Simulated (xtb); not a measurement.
F2Sr, charge -1, doublet, at a GFN2-xTB geometry (such geometries of metal compounds can be far from the true shape) (a state made from the parent by changing its charge; the spin is typed, not shown lowest).

The xtb input:
```
$ xtb mol.xyz --gfn 2 --chrg -1 --uhf 1 --json

# file mol.xyz
3

Sr    -0.07458081    -0.01717285    -0.00668094
F     -0.06832655     1.51030383    -1.25445591
F      0.38322329    -1.43779623     1.28266431
```

Task: What does this run give for the partial charges in atom order, total energy?

Result: 
The partial charges in atom order is Sr1 0.27, F2 -0.64, F3 -0.64. The total energy is -10.2988 Eh.
